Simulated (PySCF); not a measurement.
CH4AlCl3O, neutral, multiplicity 1. Atoms are numbered in the order given.

```xyz
10

Al     0.0690    -0.1242     0.2948
Cl    -0.0582     1.9198     0.8581
Cl     1.9602    -1.0589     0.5467
Cl    -1.6946    -1.2582     0.5681
C     -0.6932     0.8521    -2.4261
O      0.1756     0.0182    -1.6289
H     -0.4738     1.9128    -2.2418
H     -1.7150     0.6181    -2.1039
H     -0.5693     0.5911    -3.4851
H      1.0904    -0.0113    -1.9529
```
Charge 0, spin multiplicity 1.

Geometry: B3LYP-D3(BJ)/def2-SVP. The structure was generated by enumeration; whether it is a known compound was not checked.

The numbers are results of PBE/def2-TZVP in PySCF, not measurements.

The total energy is -1738.26628 hartree, the highest occupied level is -7.16 eV and the lowest empty level is -1.38 eV. The orbital gap comes out as 5.77 eV and the dipole moment is 5.82 D. The quadrupole, principal values (traceless, Buckingham form, about the centre of nuclear charge) is -10.89, -5.68, 16.57 D·Å and the mean static polarisability comes out as 77.8 bohr³ (11.52 Å³). The polarisability, principal values comes out as 72.7, 78.6, 82.0 bohr³.
